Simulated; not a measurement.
The numbers below are computed, except where a source is named.
Zn3+, 27 electrons, occupied as [Ne] 3s1 3p6 3d9 4p1 (not the ground configuration). Code: a radial shooting solver on a logarithmic mesh with Libxc functionals. Model: scalar-relativistic Kohn-Sham, LDA (Slater exchange, VWN5 correlation), spin-unpolarised, spherical densities, point nucleus.

Unscreened Slater integrals over Kohn-Sham orbitals (eV).

| integral | value |
|---|---|
| F0(4p,4p) | 11.103 |
| F2(4p,4p) | 5.9195 |
| F0(4p,3d) | 14.216 |
| F2(4p,3d) | 3.3149 |
| G1(4p,3d) | 1.2717 |
| G3(4p,3d) | 1.1371 |
| F0(4p,3p) | 14.367 |
| F2(4p,3p) | 2.9807 |
| G0(4p,3p) | 0.78037 |
| G2(4p,3p) | 0.90391 |
| F0(4p,3s) | 14.407 |
| G1(4p,3s) | 0.87991 |
| F0(3d,3d) | 32.283 |
| F2(3d,3d) | 15.157 |
| F4(3d,3d) | 9.4732 |
| F0(3d,3p) | 33.578 |
| F2(3d,3p) | 15.994 |
| G1(3d,3p) | 19.627 |
| G3(3d,3p) | 12.012 |
| F0(3d,3s) | 34.107 |
| G2(3d,3s) | 14.950 |
| F0(3p,3p) | 35.252 |
| F2(3p,3p) | 17.629 |
| F0(3p,3s) | 35.806 |
| G1(3p,3s) | 23.686 |
| F0(3s,3s) | 36.414 |

Derived for the open shells (J is the average intra-shell exchange parameter used in DFT+U). 3d: Racah B = F2/49 - 5 F4/441 = 0.2019 eV, C = 35 F4/441 = 0.7518 eV, C/B = 3.72, F4/F2 = 0.625, J = (F2 + F4)/14 = 1.759 eV. 4p: J = F2/5 = 1.184 eV.

Timing: the calculation behind this took 0.08 s of wall time on one thread (processor not recorded).
